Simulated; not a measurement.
Input (RPA@PBE/def2-TZVPP):

Input:
```yaml
crystal:
  periodic: [false, false, false]
  atoms:
    - {symbol: Hg, position_ang: [0.00000000, 0.00000000, 0.00000000]}
    - {symbol: I, position_ang: [0.00000000, 0.00000000, 3.03933217]}
    - {symbol: I, position_ang: [-0.00000000, -0.00000000, -3.03933217]}
basis:
  gaussian:
    orbitals: def2-TZVPP
hamiltonian:
  xc: pbe
total_charge: -1
magnetization: {spin_polarized: true, initial_magnetization: 1}
correlation: {method: rpa, electrons: outside_noble_gas}
```

End of the output:

```
integrals: 0.25 GiB planned
1372 factors; integrals over basis functions are off by at most 4.1e-4 eV
mean field: 0.61 GiB planned
mean field evaluation 1: about -20382.8169 eV, gradient 1.4e1 eV
mean field evaluation 2: about -20382.8136 eV, gradient 1.4e1 eV
mean field evaluation 4: about -20383.6084 eV, gradient 3.9e0 eV
mean field evaluation 8: about -20383.6574 eV, gradient 4.1e-2 eV
mean field evaluation 16: about -20383.6574 eV, gradient 5.8e-6 eV
mean field -20383.65740496 eV, -749.0855930929 hartree, gradient 5.6e-6 eV, S^2 0.751130; 0 other end points of the search recorded, 0 dependent functions left out
22 core orbitals not correlated
reference -20298.42778489 eV, -745.9534623260 hartree; 14, 13 occupied and 123, 124 virtual orbitals, 1372 factors
Total energy: -20326.39942103 eV, -746.9814009946 hartree
```

The spin state was set by rule; other spins were not relaxed.
